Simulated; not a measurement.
Reactions of C$_{2}$H$_{7}$AlTe (`[AlH2][CH2]C[TeH]`).

Gas-phase electronic energies from the program, PBE0-D4/def2-TZVP geometries. CCSD(T)/CBS adds triple-zeta CCSD(T) − MP2 to the extrapolated MP2 energy (def2 sets, frozen cores). This one scheme is used for every species. Functionals use def2-TZVPP. B3LYP here is the variant with VWN-RPA as its local correlation; programs differ in this. Elements past krypton have def2 core potentials. For As, Ge, I, Te outer-core shells are correlated without core-valence functions, which leaves a few kJ/mol of doubt a bond. Scalar relativity is left out up to krypton. One conformer a species, not always the lowest.

```json
{"reaction": "`[AlH2][CH2]C[TeH]` + `[CH3][GeH]([F])[F]` → `[CH3][Ge]([F])([F])[AlH2]` + `CC[TeH]`", "ωB97M-V (eV)": "-0.32", "B3LYP-D4 (eV)": "-0.39"}
{"reaction": "`[AlH2][CH2]C[TeH]` + `[SiH3]C([SiH3])I` → `[SiH3]C([SiH3])[TeH]` + `[AlH2][CH2]CI`", "ωB97M-V (eV)": "-0.16", "B3LYP-D4 (eV)": "-0.16"}
{"reaction": "`[AlH2][CH2]C[TeH]` + HI → `[AlH2][I]` + `CC[TeH]`", "ωB97M-V (eV)": "-1.73", "B3LYP-D4 (eV)": "-1.70"}
{"reaction": "`[AlH2][CH2]C[TeH]` + `NBO` → `NB(O)[TeH]` + `C[CH2][AlH2]`", "ωB97M-V (eV)": "-0.64", "B3LYP-D4 (eV)": "-0.60"}
{"reaction": "`[AlH2][CH2]C[TeH]` + HI → `[TeH]CI` + `[CH3][AlH2]`", "ωB97M-V (eV)": "0.01", "B3LYP-D4 (eV)": "-0.01"}
{"reaction": "`[AlH2][CH2]C[TeH]` + `C=N` → `C=NC[TeH]` + `[CH3][AlH2]`", "ωB97M-V (eV)": "-0.04", "B3LYP-D4 (eV)": "-0.11"}
{"reaction": "`[AlH2][CH2]C[TeH]` + `N=CS` → `N=C(S)[TeH]` + `C[CH2][AlH2]`", "ωB97M-V (eV)": "0.00", "B3LYP-D4 (eV)": "-0.04"}
{"reaction": "`[AlH2][CH2]C[TeH]` + `CBN` → `CB(N)[TeH]` + `C[CH2][AlH2]`", "ωB97M-V (eV)": "-0.83", "B3LYP-D4 (eV)": "-0.79"}
{"reaction": "`[AlH2][CH2]C[TeH]` + `N[AsH2]` → `N[AsH][TeH]` + `C[CH2][AlH2]`", "ωB97M-V (eV)": "-1.02", "B3LYP-D4 (eV)": "-1.08"}
{"reaction": "`[AlH2][CH2]C[TeH]` + HI → `[AlH2][CH2]CI` + H₂Te", "ωB97M-V (eV)": "0.00", "B3LYP-D4 (eV)": "-0.01"}
```

Q: Give the CCSD(T)/CBS values in the same order. (Best estimate.)

A: The calculation gave: -0.34, -0.16, -1.78, -0.60, -0.04, -0.02, 0.01, -0.82, -0.98, 0.01 eV.

Largest T1 diagnostic: 0.014, for `N=CS`.

Wall-clock times of runs on species here (2 to 12 atoms): PBE0-D4/def2-TZVPP single point (23 runs), 0.25 to 5 s each; B3LYP-D4/def2-TZVPP single point (23 runs), 0.35 to 7.5 s each; B97M-V/def2-TZVPP single point (17 runs), 0.9 to 14 s each; PBE0-D4/def2-TZVP relaxation (23 runs), 1.4 to 47 s each; PBE0-D4/def2-TZVP vibrational analysis (17 runs), 1.5 s to 2.7 min each; CCSD(T)/def2-TZVPP single point (23 runs), 0.75 s to 5.2 min each. They ran on 2 to 4 threads of various AMD EPYC, Arm Neoverse and Intel Xeon processors (where recorded). Some hosts were shared, so the times are rough. The program was a development build.
